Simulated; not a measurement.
Cf3+, 95 electrons, occupied as [Rn] 5f9. All-electron calculation, scalar-relativistic Kohn-Sham, SCAN, spin-unpolarised, spherical densities, finite nucleus; meta-GGA in the generalised Kohn-Sham scheme; Fermi nuclear charge, rms radius 5.84 fm (estimated from 0.836 A^(1/3) + 0.57 fm). Program: a radial shooting solver on a logarithmic mesh with Libxc functionals.

Normalised radial functions P(r) = r R(r), r in bohr:

r,4f,5d
0.001428,0.0000,0.0001
0.001905,0.0000,0.0002
0.002561,0.0000,0.0004
0.003415,0.0000,0.0010
0.004592,0.0000,0.0021
0.006124,0.0001,0.0043
0.008234,0.0003,0.0092
0.01098,0.0008,0.0188
0.01476,0.0022,0.0384
0.01969,0.0060,0.0742
0.02648,0.0163,0.1387
0.03531,0.0411,0.2375
0.04748,0.1006,0.3728
0.06332,0.2239,0.5005
0.08514,0.4628,0.5327
0.1136,0.8348,0.3452
0.1527,1.3218,-0.1149
0.2036,1.7394,-0.6145
0.2738,1.8656,-0.7262
0.3651,1.5631,-0.1647
0.4909,0.9696,0.7730
0.6547,0.4296,1.3193
0.8803,0.1207,1.1471
1.174,0.0205,0.6277
1.579,0.0017,0.2120
2.105,0.0001,0.0445
2.831,0.0000,0.0049
3.775,0.0000,0.0002
5.076,0.0000,0.0000

4f: eigenvalue -549.29 eV, 0 radial nodes, <r> = 0.316 bohr, 90 % of the charge inside 0.485 bohr. 5d: eigenvalue -158.05 eV, 2 radial nodes at r = 0.143, 0.385 bohr, <r> = 0.770 bohr, 90 % of the charge inside 1.12 bohr.

The calculation behind this took 0.21 s of wall time on one thread (processor not recorded).
